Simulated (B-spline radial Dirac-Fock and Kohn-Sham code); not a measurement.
These are calculated numbers from a radial atomic solver; the model is Dirac-Fock ΔSCF + Breit + QED. Free neutral atoms.

**Question.** Order these X-ray lines by photon energy, lowest first.
A. Tb Lβ7
B. Kr Kβ2''
C. Am Lα2
D. W Lβ1
E. Tb Lγ2
F. Re Lβ1

**Answer.** A (7461.1 eV), E (8387.5 eV), D (9671.9 eV), F (10008.8 eV), B (14312.5 eV), C (14410.7 eV).
